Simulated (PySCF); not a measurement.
Calculation: ωB97X-D3(BJ)/def2-SVPD // PBE0-D3(BJ)/def2-SVP (PySCF 2.14.0). All species are isolated molecules in the gas phase. Delta-SCF ions had no search for a lower state.  In the def2 sets, heavy atoms carry core potentials.

Reference species: TeB11H11 (neutral, multiplicity 1).

```yaml
LUMO: -0.65 eV
dipole_moment: 5.88 D
vertical ionisation energy (Delta-SCF): 10.80 eV
```

After one change: the LUMO goes up by 0.60 eV; the dipole moment falls by 1.52 D; the vertical ionisation energy (Delta-SCF) increases by 0.28 eV.

### Question
Which change was made? The new species is one of these.
(A) para-Si2B10H12
(B) ortho-As2B10H10
(C) ortho-P2B10H10
(D) SeB11H11

### Answer
D, SeB11H11
